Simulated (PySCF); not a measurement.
Al(H)(Cl)2(MeCN) (C2H4AlCl2N), SMILES C(C)#N.[Cl][AlH][Cl] (of its parts, which are bonded in the computed structure), neutral, multiplicity 1.

The structure is a stationary point at B3LYP-D3(BJ)/def2-SVP. The structure was generated by enumeration; whether it is a known compound was not checked.

Computed with C-PCM-M06-2X/def2-SVP in PySCF 2.14.0.

The values are the electrostatic part of the solvation free energy, E(continuum) − E(gas) at the gas-phase geometry, in a cavity of scaled van der Waals radii (PySCF's table); cavitation and dispersion terms are not included. A continuum can't describe solvent molecules that bind to the metal. In vacuum the orbital gap is 8.79 eV. The dipole moment in vacuum is 9.64 D.

Computed values in water (ε = 78.36), N,N-dimethylformamide (ε = 37.22), n-hexane (ε = 1.88):
```
solvent                    ε  ΔG(elec) (kcal/mol)  dipole (D)  gap (eV)
---------------------  -----  -------------------  ----------  --------
water                  78.36                -14.7       11.22     10.16
N,N-dimethylformamide  37.22                -14.5       11.20     10.14
n-hexane                1.88                 -6.5       10.33      9.41
```
